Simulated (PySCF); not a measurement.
Harmonic spectrum computed at PBE0 in the def2-TZVP basis family (core potentials from Rb on, PySCF, no spin–orbit coupling):

```json
{"ω (cm⁻¹)": "417", "IR (km/mol, summed over degenerate members)": "66.6", "degeneracy": "2"}
{"ω (cm⁻¹)": "700", "IR (km/mol, summed over degenerate members)": "10.9", "degeneracy": "1"}
{"ω (cm⁻¹)": "2028", "IR (km/mol, summed over degenerate members)": "334", "degeneracy": "1"}
```

**Question.** Which molecule gave it? In each, all ligands are bound to the one heavy central atom.
A. BrOCl (singlet)
B. ScOCl (singlet)
C. BOCl (singlet)
D. GeOCl (doublet)
E. YOCl (singlet)

**Answer.** C. It has C∞v symmetry with B–Cl 1.681 Å, B–O 1.204 Å.

Run times: 5 timed runs behind this (inputs of 3 atoms) took 15 to 70 s of wall time each (median 38 s), on 2 to 4 threads of Arm Neoverse N1 or Arm Neoverse V2 (where recorded). Some hosts were shared with other jobs.
